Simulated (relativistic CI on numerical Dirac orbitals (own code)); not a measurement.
Slater and spin-orbit integrals, Rg70+

Calculated at this level of theory: Dirac-Coulomb-Breit CI, KLI orbitals optimised for each configuration, model QED (radiative potential, 1s self-energy scaled to tabulated hydrogen-like ionisation energies up to Z = 110 and extrapolated), unscaled Slater integrals (own radial code, finite nucleus).

Slater integrals F^k, G^k are unscaled and averaged over j, outside the closed core [Ar] 3d10; ζ comes from projecting the Hamiltonian with its Breit term on Σ l·s of the shell.

- 4s²4p⁶4d⁵: F^2(4d,4d) = 415910, F^4(4d,4d) = 283200, ζ(4d) = 484610 cm⁻¹; <r>(4d) = 0.2378, <r^2>(4d) = 0.06489 (bohr units).
- 4s²4p⁶4d⁴4f: F^2(4d,4d) = 415730, F^4(4d,4d) = 283080, ζ(4d) = 484230, F^2(4d,4f) = 421970, F^4(4d,4f) = 272590, G^1(4d,4f) = 397890, G^3(4d,4f) = 284220, G^5(4d,4f) = 211880, ζ(4f) = 109550 cm⁻¹; <r>(4d) = 0.2379, <r^2>(4d) = 0.06496, <r>(4f) = 0.2167, <r^2>(4f) = 0.05287 (bohr units).
- 4s²4p⁵4d⁶: ζ(4p) = 4.5793e+06, F^2(4d,4d) = 415880, F^4(4d,4d) = 283180, F^2(4p,4d) = 415000, G^1(4p,4d) = 505450, G^3(4p,4d) = 323860, ζ(4d) = 483900 cm⁻¹; <r>(4p) = 0.2348, <r^2>(4p) = 0.06305, <r>(4d) = 0.2378, <r^2>(4d) = 0.06489 (bohr units).

**Question.** Give the Racah parameters of the d shell in 4s²4p⁶4d⁵.

**Answer.** B = F²/49 − 5F⁴/441 = 5277 cm⁻¹ and C = 35F⁴/441 = 22476 cm⁻¹.

Averages of the first 9 configurations, taken without configuration mixing, which lowers the lowest level and can move excited configurations by several eV; other configurations of the list can lie among them:

```json
{"Configuration": "4s²4p⁶4d⁵", "Parity": "even", "States": "252", "Average energy above the lowest level (eV)": "303.8"}
{"Configuration": "4s²4p⁶4d⁴4f", "Parity": "odd", "States": "2940", "Average energy above the lowest level (eV)": "761.5"}
{"Configuration": "4s²4p⁵4d⁶", "Parity": "odd", "States": "1260", "Average energy above the lowest level (eV)": "1011.0"}
{"Configuration": "4s4p⁶4d⁵4f", "Parity": "odd", "States": "7056", "Average energy above the lowest level (eV)": "2269.4"}
{"Configuration": "4p⁶4d⁷", "Parity": "even", "States": "120", "Average energy above the lowest level (eV)": "3336.7"}
{"Configuration": "4p⁵4d⁸", "Parity": "odd", "States": "270", "Average energy above the lowest level (eV)": "4039.2"}
{"Configuration": "4s²4p⁶4d³5s²", "Parity": "even", "States": "120", "Average energy above the lowest level (eV)": "3093.5"}
{"Configuration": "4s²4p⁶4d²4f5s²", "Parity": "odd", "States": "630", "Average energy above the lowest level (eV)": "3548.8"}
{"Configuration": "4s4p⁶4d³4f5s²", "Parity": "odd", "States": "3360", "Average energy above the lowest level (eV)": "5060.6"}
```

Cost: the run behind this needed 1.8 s of wall time on one thread of Arm Neoverse N1. The host was shared with other jobs.
